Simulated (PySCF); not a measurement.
CH3OS, SMILES C[S]=O (connectivity only; charge and spin as stated), charge -1, multiplicity 1. Atoms are numbered in the order given.

```xyz
6

C      0.3379     1.4067     0.0000
S     -0.5453    -0.2070     0.0000
O      0.6447    -1.2931     0.0000
H      0.9767     1.5000     0.8959
H     -0.4144     2.2156     0.0000
H      0.9767     1.5000    -0.8959
```
Charge -1, spin multiplicity 1.

The structure is a stationary point at B3LYP-D3(BJ)/def2-SVPD. The multiplicity is an assumed one; other spin states were not compared. The isomer is the one that the SMILES or the coordinates give; other isomers of the formula were not compared.

Method: PBE/def2-TZVPD (PySCF).

Mulliken values depend strongly on the basis, most of all with diffuse functions as here. ESP charges are fitted to the potential on shells at 1.4 to 2.0 van der Waals radii. Atomic charges (e):

```json
[
 {"atom": "C1", "meta-Löwdin": "?", "Mulliken": "-0.57", "IAO": "-0.56", "ESP fit": "-0.38"},
 {"atom": "S2", "meta-Löwdin": "?", "Mulliken": "-0.26", "IAO": "0.26", "ESP fit": "-0.39"},
 {"atom": "O3", "meta-Löwdin": "?", "Mulliken": "-0.65", "IAO": "-1.05", "ESP fit": "-0.53"},
 {"atom": "H4", "meta-Löwdin": "?", "Mulliken": "0.15", "IAO": "0.11", "ESP fit": "0.12"},
 {"atom": "H5", "meta-Löwdin": "?", "Mulliken": "0.19", "IAO": "0.12", "ESP fit": "0.06"},
 {"atom": "H6", "meta-Löwdin": "?", "Mulliken": "0.15", "IAO": "0.11", "ESP fit": "0.12"}
]
```

Q: Fill in the missing entries. (The exact figures need the calculation; the answer reports its results.)

A: 
- C1, meta-Löwdin: -0.48
- S2, meta-Löwdin: 0.15
- O3, meta-Löwdin: -0.93
- H4, meta-Löwdin: 0.08
- H5, meta-Löwdin: 0.09
- H6, meta-Löwdin: 0.08
